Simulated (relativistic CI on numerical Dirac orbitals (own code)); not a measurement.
**Electric-dipole lines of Bh23+**

These numbers are calculated, not measured: Dirac-Coulomb-Breit CI, separate exchange-only KLI orbitals for each configuration, model QED (radiative potential, 1s self-energy scaled to tabulated hydrogen-like ionisation energies), unscaled Slater integrals (own radial code, finite nucleus).

Configurations in the expansion (outside the closed core [Xe] 4f14 5d10): 5f⁴6s², 5f⁶, 5f⁵6s, 5f⁴6s6p, 5f³6s²6p, 5f⁵6p, 5f³6s6p², 5f³6s²5g, 5f³6s²6d, 5f²6s²6p6d, 5f³6s²7s, 5f³6s²7d, 5f³6s²8s, 5f²6s²6p², 5f²6s6p³, 5f6s²6p³, 5f6s²5g6p², 5f6s²6p²6d, 5f6s²6p²7s. Double excitations out of closed p, d and f shells are left out; levels of such configurations are missing from the list, as are those of other unlisted configurations, and high levels can miss mixing partners.

```
λ vac (nm)            Lower             Upper   A (s⁻¹)  E lower (cm⁻¹)  E upper (cm⁻¹)
    35.304   5f⁴6s² ⁵I4 [1]  5f⁵6s ³F°3 [378]  2.26e+07             0.0        283252.2
    35.603   5f⁴6s² ⁵I4 [1]  5f⁵6s ³H°4 [369]  2.64e+06             0.0        280875.8
    35.886   5f⁴6s² ⁵I4 [1]  5f⁵6s ³G°3 [362]  1.12e+07             0.0        278659.1
    36.027   5f⁴6s² ⁵I4 [1]  5f⁵6s ³H°4 [359]  7.50e+06             0.0        277569.4
    36.687   5f⁴6s² ⁵I4 [1]  5f⁵6s ³G°4 [347]  8.19e+07             0.0        272577.2
    36.825   5f⁴6s² ⁵I4 [1]  5f⁵6s ³G°3 [342]  3.99e+06             0.0        271557.5
    36.984   5f⁴6s² ⁵I4 [1]  5f⁵6s ³H°4 [337]  6.53e+06             0.0        270386.0
    37.256   5f⁴6s² ⁵I4 [1]  5f⁵6s ³G°5 [331]  1.93e+06             0.0        268414.2
    37.343   5f⁴6s² ⁵I4 [1]  5f⁵6s ³H°4 [327]  7.12e+07             0.0        267787.7
    37.880   5f⁴6s² ⁵I4 [1]  5f⁵6s ⁵I°4 [318]  1.43e+07             0.0        263988.5
    38.273   5f⁴6s² ⁵I4 [1]  5f⁵6s ³I°5 [313]  3.62e+06             0.0        261281.9
    38.289   5f⁴6s² ⁵I4 [1]  5f⁵6s ³F°4 [311]  2.19e+06             0.0        261170.8
    38.564   5f⁴6s² ⁵I4 [1]  5f⁵6s ³F°4 [301]  2.18e+06             0.0        259312.2
    38.615   5f⁴6s² ³F2 [2]  5f⁵6s ³F°3 [366]  3.65e+06         20812.6        279778.2
    38.645   5f⁴6s² ⁵I5 [3]  5f⁵6s ⁵I°5 [399]  4.64e+06         31444.4        290211.4
    39.268   5f⁴6s² ⁵I5 [3]  5f⁵6s ³H°6 [388]  2.49e+06         31444.4        286103.2
    39.963   5f⁴6s² ⁵I4 [1]  5f⁵6s ³F°3 [278]  4.44e+06             0.0        250231.9
    40.599   5f⁴6s² ³F2 [2]  5f⁵6s ³D°1 [325]  1.33e+07         20812.6        267127.1
    40.651   5f⁴6s² ³F2 [2]  5f⁵6s ³F°2 [324]  5.96e+06         20812.6        266808.0
    40.898   5f⁴6s² ⁵I4 [4]  5f⁵6s ⁵I°5 [399]  2.27e+06         45701.5        290211.4
    41.968   5f⁴6s² ⁵F1 [6]  5f⁵6s ³F°2 [387]  5.43e+06         47724.7        286002.3
    42.311   5f⁴6s² ⁵I5 [3]  5f⁵6s ³H°4 [327]  9.77e+06         31444.4        267787.7
    42.962   5f⁴6s² ⁵I4 [1]  5f⁵6s ³H°4 [223]  3.49e+06             0.0        232764.7
    43.327   5f⁴6s² ⁵I6 [5]  5f⁵6s ³I°5 [361]  2.00e+06         47489.9        278293.8
    43.802   5f⁴6s² ⁵I4 [1]  5f⁵6s ⁵F°4 [216]  2.22e+06             0.0        228299.5
    43.933  5f⁴6s² ³M8 [11]  5f⁵6s ³K°8 [386]  1.94e+06         57582.0        285202.2
    44.623   5f⁴6s² ³F2 [2]  5f⁵6s ³F°2 [259]  4.23e+06         20812.6        244911.6
    45.207   5f⁴6s² ⁵I4 [1]  5f⁵6s ³I°5 [200]  1.92e+06             0.0        221203.1
    47.042   5f⁴6s² ⁵I4 [1]  5f⁵6s ⁵H°3 [181]  4.18e+06             0.0        212576.5
    51.708  5f⁴6s² ⁵F4 [16]  5f⁵6s ³G°5 [341]  2.86e+06         77855.5        271248.7
```

Terms are leading LS components. Brackets give the number of a level in order of energy, since labels repeat. The list gives strong lines, with weight on those to low levels, without lines whose two gauges differ by over a factor of 2.5, among the lowest 400 of 8153 levels, so that lines to higher ones, which can be the strongest, are missing. Levels whose partners in the same complex of configurations lie outside the list can be far off, and so can their lines. Rates are taken at the computed energies, electric ones in the length gauge.

At this charge transitions that keep the count of f electrons are usually good to a few per cent. Terms inside the open d or f shell come out 10 to 20 % too wide with unscaled integrals. Levels that differ in their count of f electrons can be misplaced by several ten thousand cm⁻¹, since the correlation energy of f electrons is missing or only estimated; rates across such gaps can be off by orders of magnitude.

LS names give the leading component of a level, which can be under half, so a name can repeat, a term be missing and a line seem to break the LS rules.

Timing: the calculation behind this needed 11 s (wall time) on one thread of Arm Neoverse V2. The host was shared with other jobs, which can slow a run.
